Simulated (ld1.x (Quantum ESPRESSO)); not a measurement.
Transferability test, ultrasoft potential for lawrencium (Lr)

Lr, ultrasoft, made with ld1.x (Quantum ESPRESSO) 7.5 (PBE, scalar-relativistic). Core [Xe] 4f14 5d10, reference 5f14 6s2 6p6 6d0 7s1 7p2. Waves: 6s (bound): rcut 1.70, rcutus 2.35 bohr; 7s (bound): rcut 1.70, rcutus 2.35 bohr; 6p (bound): rcut 2.15, rcutus 2.55 bohr; 7p (bound): rcut 2.15, rcutus 2.55 bohr; 6d (bound, empty): rcut 2.00, rcutus 2.30 bohr; 6d channel at 1.35 Ry: rcut 2.00, rcutus 2.30 bohr; 5f (bound): rcut 1.25, rcutus 1.65 bohr; 5f channel at -0.35 Ry: rcut 1.25, rcutus 1.65 bohr. Local part: all-electron potential smoothed inside 1.60 bohr (lloc = -1). Core correction: none. Augmentation charge: PSQ, radius 1.25 bohr.

Energies are relative to the spin-unpolarised reference configuration 5f14 6s2 6p6 6d0 7s1 7p2; without spin polarisation the order of configurations can differ from experiment. Not all tests gave a result: test run stopped at test 5 of 7 (negative rho). The frozen-core shift is the all-electron ΔE with the core orbitals held at their reference shape minus the fully relaxed ΔE.

Its overlap operator is not positive definite in a basis up to 400 Ry (lowest eigenvalue p -0.24), so the file is unfit for use: the generalised eigenproblem breaks down once the basis is large enough, and its test numbers describe a broken file.

```
   valence configuration  charge  ΔE all-electron (eV)  error AE − PS (meV)  frozen-core shift (meV)
5f14 6s2 6p6 6d0 7s2 7p1       0                -4.857                 +4.0                     -3.0
5f14 6s2 6p6 6d0 7s2 7p0      +1                -0.996                 +0.7                     -0.6
5f14 6s2 6p6 6d0 7s1 7p0      +2                13.822                 -6.9                     +8.2
5f14 6s2 6p6 6d0 7s0 7p0      +3                35.726                  -14                      +21
```

Levels in the configuration 5f14 6s2 6p6 6d0 7s0 7p0:

```tsv
level	all-electron (eV)	pseudo (eV)
5f	-37.551	-37.436
6s	-96.967	-96.831
6p	-55.374	-55.285
```

A variational frozen-core shift is positive and of second order in the change. This column holds negative values, so the frozen-core run of ld1.x carries numerical noise or an error of first order here, and the column gives no more than the rough size of the effect.

The ghost test of this file was not conclusive.

Time and hardware: the run behind this took 3.9 s (wall time) on one thread (processor not recorded).
